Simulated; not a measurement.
A set of 12 reactions (ligand exchange), with CCSD(T)/CBS values in kJ/mol:

```tsv
reaction	ΔE
`C[SiH](C)C#N` + `Cl[SiH2][NH][GeH3]` → `C[SiH](C)[N]([GeH3])[SiH2]Cl` + `C#N`	-20.2
`S[SiH2][GeH3]` + CH₃OH → `CO[SiH2]S` + GeH₄	-78.3
`C[SiH](O)[GaH2]` + CH₃NH₂ → `CN[SiH](C)O` + `[GaH3]`	-67.4
`B[SiH](F)C=C` + CH₃OH → `C=C[SiH](F)OC` + BH₃	-137.3
`CN[SiH2][AlH2]` + `[OH][AlH][SiH3]` → `[AlH2][SiH2][O][AlH][SiH3]` + CH₃NH₂	-116.8
`[SiH3][O][Cd][Br]` + `CN[SiH2]F` → `CN([SiH3])[SiH2]F` + `[OH][Cd][Br]`	54.7
`F[Si@H]1N[C@@H]1[SiH3]` + `[NH2][Mg][OH]` → `[NH2][Mg][O][SiH3]` + `F[SiH]1CN1`	-118.8
`F[Si]1([SiH3])CS1` + `C#CS` → `C#CS[SiH3]` + `F[SiH]1CS1`	-53.0
`CN[SiH2][AlH2]` + `C=C(N)[SiH3]` → `C=C([SiH3])[NH][AlH2]` + `CN[SiH3]`	-114.2
`[SiH3][O][GeH]` + `O[SiH2][SiH3]` → `[SiH3]O[SiH2][SiH3]` + `[OH][GeH]`	-13.6
`C[SiH]([SiH3])[NH][AlH2]` + `OC(O)[SiH3]` → `OC([SiH3])O[SiH3]` + `C[SiH2][NH][AlH2]`	-87.1
`F[SiH2]C1CO1` + HCl → `F[SiH2]Cl` + `C1CO1`	-107.7
```

Isolated molecules relaxed with PBE0-D4/def2-TZVP; ΔE leaves out vibrations. CBS: MP2 limit from def2 TZ/QZ plus the TZ coupled-cluster correction, frozen cores. This one scheme is used for every species. Functionals use def2-TZVPP. B3LYP here is the variant with VWN-RPA as its local correlation; programs differ in this. Elements past krypton have def2 core potentials. For Br, Cd, Ga, Ge, Mg outer-core shells are correlated without core-valence functions, which leaves a few kJ/mol of doubt a bond. Scalar relativity is left out up to krypton. One conformer a species, not always the lowest. Close contacts that the SMILES don't draw, and that count in the energies: H···Al 1.82 Å in `[AlH2][SiH2][O][AlH][SiH3]`.

(1) Give the mean, mean absolute and largest difference (level minus CCSD(T)/CBS, kJ/mol) for: PBE-D4, r2SCAN-D4, ωB97M-V, B2PLYP, PBE, r2SCAN, B3LYP, MP2/def2-TZVPP, SCS-MP2/def2-TZVPP, CCSD/def2-TZVPP, SCS-MP2/def2-QZVPP, HF/CBS(def2), MP2/CBS(def2), CCSD/CBS(def2). (Best estimate.)

The largest T1 diagnostic in the set is 0.016, for `[OH][GeH]` (customary mark 0.02).

CCSD(T)/CBS is a level of theory with its own doubt, and the functionals carry their triple-zeta basis error, so these figures describe this set and don't rank the functionals.

Answers

(1) The program gave:
| level | mean | mean absolute | largest |
| --- | --- | --- | --- |
| PBE-D4 | 9.9 | 13.3 | 24.9 |
| r2SCAN-D4 | 0.8 | 4.5 | -15.8 |
| ωB97M-V | -1.6 | 2.9 | -6.7 |
| B2PLYP | 1.1 | 5.6 | 16.3 |
| PBE | 12.6 | 13.7 | 27.4 |
| r2SCAN | 1.6 | 4.8 | -14.1 |
| B3LYP | 5.8 | 8.2 | 27.4 |
| MP2/def2-TZVPP | -4.3 | 5.0 | -12.0 |
| SCS-MP2/def2-TZVPP | -3.7 | 7.2 | -12.4 |
| CCSD/def2-TZVPP | 0.4 | 3.5 | 10.6 |
| SCS-MP2/def2-QZVPP | -4.1 | 7.1 | -12.5 |
| HF/CBS(def2) | -2.7 | 20.0 | 48.9 |
| MP2/CBS(def2) | -4.5 | 4.7 | -10.6 |
| CCSD/CBS(def2) | 0.2 | 2.4 | 8.3 |

Wall-clock times of runs on species here (2 to 19 atoms): PBE-D4/def2-TZVPP single point (45 runs), 0.25 to 7 s each on 2 to 4 threads, plus one NVIDIA H100 GPU for 3 of the runs; B97M-V/def2-TZVPP single point (35 runs), 0.7 to 22 s each on 2 to 4 threads, plus one NVIDIA H100 GPU for one of the runs; MP2/def2-QZVPP single point (35 runs), 2.5 to 52 s each on 2 to 4 threads, plus one NVIDIA H100 GPU for 3 of the runs; PBE0-D4/def2-TZVP vibrational analysis (34 runs), 1.5 s to 5 min each on 2 to 4 threads, plus one NVIDIA H100 GPU for one of the runs. They ran on various AMD EPYC, Arm Neoverse and Intel Xeon processors (where recorded). Some hosts and some GPUs were shared, so the times are rough. The program was a development build.
